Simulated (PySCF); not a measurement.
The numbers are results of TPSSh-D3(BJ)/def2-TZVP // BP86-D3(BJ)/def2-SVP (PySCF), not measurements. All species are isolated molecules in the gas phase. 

Reference species: [Ti(F)3(CH3)] (neutral, multiplicity 1).

The mean distance from the central atom to its bonded neighbours is 1.824 Å and the HOMO comes out as -8.04 eV.

Changed species: [Ti(F)4] (0 of 4 F replaced by CH3; the reference has 1 of 4 F replaced by CH3).

Predict the effect on the mean distance from the central atom to its bonded neighbours and HOMO.

the mean distance from the central atom to its bonded neighbours falls by 0.080 Å, to 1.744 Å; the HOMO falls by 3.34 eV, to -11.38 eV.
